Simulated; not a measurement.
Cost against result

The pair of Cu⁺ (SMILES [Cu+], atom 1) and CH$_{2}$F$_{2}$ (SMILES FCF, atoms 2–6), both closed shells, in one local arrangement (a lower one may exist), relaxed at PBE0-D4/def2-TZVP:

Cu1  (0.916, 1.459, -1.435)
F2  (0.965, -0.471, -0.324)
C3  (-0.229, -0.364, 0.358)
F4  (-0.724, 0.855, -0.051)
H5  (-0.901, -1.152, 0.026)
H6  (-0.028, -0.328, 1.427)
(Å)

Interaction energies are counterpoise-corrected; the time is that of the whole pair.

Program: an electronic-structure code. Basis: as named in each row. Cores are frozen in the correlated methods. The 3s and 3p shells of Cu and Zn are frozen; filled d shells are correlated. B3LYP uses VWN-RPA correlation. Extrapolation: Hartree–Fock as exp(−7.88 √X), correlation as X^−2.97.

Times are rough, for one single point on 4 threads of a shared host (Intel Xeon Platinum 8259CL).

The estimate by CCSD(T) at an estimated basis limit (MP2 extrapolated from triple and quadruple zeta, plus CCSD(T) − MP2 in triple zeta) is -27.88 kcal/mol.

```
   method        basis  time (s)  interaction energy (kcal/mol)  method less estimate
    SPW92     def2-SVP   under 1                         -39.17                -11.29
   PBE-D4     def2-SVP         1                         -31.44                 -3.56
  PBE0-D4     def2-SVP         1                         -29.36                 -1.48
 B3LYP-D4        6-31G         2                         -32.46                 -4.58
       HF       STO-3G         2                          -0.52                 27.35
revPBE-D4  def2-TZVPPD         3                         -27.77                  0.11
   PBE-D4  def2-TZVPPD         3                         -30.91                 -3.03
  BLYP-D4  def2-TZVPPD         3                         -30.87                 -2.99
  CCSD(T)     def2-SVP         3                         -24.06                  3.82
  PBE0-D4  def2-TZVPPD         4                         -28.57                 -0.69
 B3LYP-D4  def2-TZVPPD         4                         -29.54                 -1.66
r2SCAN-D4  def2-TZVPPD         4                         -33.33                 -5.45
 HSE06-D4  def2-TZVPPD         4                         -28.45                 -0.57
  wB97M-V     def2-SVP         6                         -29.94                 -2.06
  wB97X-V  def2-TZVPPD         8                         -28.38                 -0.50
   B97M-V  def2-TZVPPD         9                         -32.16                 -4.28
  wB97M-V  def2-TZVPPD         9                         -28.47                 -0.59
   B2PLYP  def2-TZVPPD         9                         -27.34                  0.54
      MP2  def2-QZVPPD        18                         -26.51                  1.37
   PBE-D4       STO-3G        20                         -30.72                 -2.84
  CCSD(T)  def2-TZVPPD        85                         -25.42                  2.46
```

T1 diagnostic: at most 0.015.
